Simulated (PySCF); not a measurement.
PySCF was given this input:
```python
from pyscf import gto, scf, dft

mol = gto.M(
    atom='''
S     0.105582   -0.001908    0.046136
H    -0.318222    0.997054   -0.765660
H    -0.350826   -0.980451   -0.772822
H    -1.020267    0.013923    0.800299
''',
    basis='cc-pvtz',
    charge=1,
    spin=0,
    verbose=4,
)

mf = dft.RKS(mol)
mf.xc = 'pbe0'
mf.kernel()
```

Q: What does this run give for the HOMO energy, nuclear repulsion energy, Mulliken (on the basis functions themselves) charges in atom order?

A: 
* **HOMO energy**: -18.24 eV
* **nuclear repulsion energy**: 19.5458 Eh
* **Mulliken (on the basis functions themselves) charges in atom order**: S1 0.36, H2 0.21, H3 0.21, H4 0.21
